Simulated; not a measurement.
Correlation energies from several functionals, in hartree. Species: No2+ [Rn] 5f14; Ne [Ne]; H 1s1. Calculated with a radial shooting solver on a logarithmic mesh with Libxc functionals: non-relativistic Kohn-Sham, exchange-only LDA, spin-polarised, spherical densities, point nucleus. Every spin shell is full or empty, so the densities are truly spherical. Functionals are evaluated on that one density, not self-consistently.

| functional | No2+ | Ne | H |
|---|---|---|---|
| PW92 | -10.910 | -0.73854 | -0.021565 |
| VWN5 | -10.952 | -0.74209 | -0.021526 |
| Chachiyo | -10.801 | -0.72302 | -0.021607 |
| PBE | -6.5798 | -0.34542 | -0.0056618 |
| PBEsol | -7.3195 | -0.40698 | -0.0075997 |
| LYP | -5.6076 | -0.38242 | 0 |
| P86 | -7.3559 | -0.38368 | -0.0026443 |
| PW91 | -7.0359 | -0.37681 | -0.0062563 |
| AM05 | -10.338 | -0.66351 | -0.018837 |
| OP (B88) | -5.5375 | -0.37635 | 0 |
| TPSS | -6.5760 | -0.34881 | 0 |
| SCAN | -6.6436 | -0.34356 | 0 |
| r2SCAN | -6.6476 | -0.34572 | 0 |
| Tao-Mo | -6.4634 | -0.30963 | 0 |

Time and hardware: 3 timed runs behind this needed 0.06 to 0.37 s of wall time each, on one thread (processor not recorded).
